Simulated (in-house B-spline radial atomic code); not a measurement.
**Binding energies in the berkelium ion Bk²⁺**

NIST's tabulated ground configuration is [Rn] 5f9; each binding energy is the energy of the ion with one electron taken from that subshell, relaxed, less that of the parent. Level of theory: Dirac-Kohn-Sham PBE, spherical fractional occupations, Fermi nucleus of rms radius 5.81532 fm; calculated with a radial B-spline atomic code at the basis-set limit. Energies include first-order Breit, QED and recoil terms.

| subshell | X-ray name | binding energy (eV) | -ε (eV) | relaxation (eV) |
| --- | --- | --- | --- | --- |
| 1s | K | 131766 | 131712.8 | -844.9 |
| 2s | L1 | 25155.2 | 25118.0 | -161.8 |
| 2p1/2 | L2 | 24390.5 | 24298.4 | -215.2 |
| 2p3/2 | L3 | 19395.6 | 19302.3 | -160.0 |
| 3s | M1 | 6477.4 | 6456.6 | -47.8 |
| 3p1/2 | M2 | 6101.3 | 6075.2 | -52.5 |
| 3p3/2 | M3 | 4938 | 4908.1 | -43.6 |
| 3d3/2 | M4 | 4346.7 | 4303.0 | -53.5 |
| 3d5/2 | M5 | 4117.5 | 4073.6 | -50.6 |
| 4s | N1 | 1718 | 1704.4 | -20.5 |
| 4p1/2 | N2 | 1542.4 | 1528.1 | -20.7 |
| 4p3/2 | N3 | 1231.1 | 1215.8 | -18.3 |
| 4d3/2 | N4 | 952.5 | 935.5 | -18.6 |
| 4d5/2 | N5 | 896.2 | 879.2 | -18.0 |
| 4f5/2 | N6 | 529.2 | 510.0 | -19.1 |
| 4f7/2 | N7 | 513.9 | 494.7 | -18.8 |
| 5s | O1 | 405.1 | 396.6 | -10.1 |
| 5p1/2 | O2 | 333.6 | 325.2 | -9.9 |
| 5p3/2 | O3 | 255.2 | 246.7 | -9.1 |
| 5d3/2 | O4 | 150.1 | 141.8 | -8.6 |
| 5d5/2 | O5 | 138.4 | 130.1 | -8.4 |
| 6s | P1 | 74.42 | 68.06 | -6.69 |
| 6p1/2 | P2 | 53.24 | 47.15 | -6.32 |
| 6p3/2 | P3 | 40.65 | 34.97 | -5.75 |
| 5f | - | 24.44 | 17.43 | -6.90 |

Relaxation = -ε minus the binding energy without Breit, QED and recoil terms. With a density functional, K lines can miss by some tenths of a per cent, more in light atoms. For a density functional the relaxation so defined is negative, because -ε of a Kohn-Sham level is smaller than the binding energy.

Emission lines follow as differences of binding energies, with λ = 12398.42 eV·Å / E:

| line | holes | energy (eV) | wavelength (Å) |
| --- | --- | --- | --- |
| K-L3 | 1s → 2p3/2 | 112370.6 | 0.11034 |
| K-L2 | 1s → 2p1/2 | 107375.7 | 0.11547 |
| K-M3 | 1s → 3p3/2 | 126828.2 | 0.097758 |
| L3-M5 | 2p3/2 → 3d5/2 | 15278.1 | 0.81152 |
| L2-M4 | 2p1/2 → 3d3/2 | 20043.8 | 0.61857 |
| L1-M3 | 2s → 3p3/2 | 20217.2 | 0.61326 |
| L3-M1 | 2p3/2 → 3s | 12918.2 | 0.95976 |
| L2-N4 | 2p1/2 → 4d3/2 | 23438.0 | 0.52899 |
| M5-N7 | 3d5/2 → 4f7/2 | 3603.6 | 3.4406 |
| M4-N6 | 3d3/2 → 4f5/2 | 3817.5 | 3.2478 |

What screening constant σ does Moseley's law, E = (3/4)·13.6057 eV·(Z - σ)², need for K-L3?

σ = -7.94.

Moseley's non-relativistic formula needs a falling, then negative, screening constant for heavy elements, because relativity binds the 1s electron more strongly than the formula allows.

What does it cost to remove both a 4d3/2 and a 5p1/2 electron?

1310.5 eV, which is 24.38 eV more than the two single binding energies together.

What does it cost to remove both a 4p3/2 and a 5p3/2 electron?

1508.6 eV, which is 22.26 eV more than the two single binding energies together.

What does it cost to remove both a 4f7/2 and a 6p3/2 electron?

567.76 eV, which is 13.21 eV more than the two single binding energies together.

Timing: 39 timed runs behind this took 1.2 to 1.6 s of wall time each (median 1.4 s), on one thread (processor not recorded).
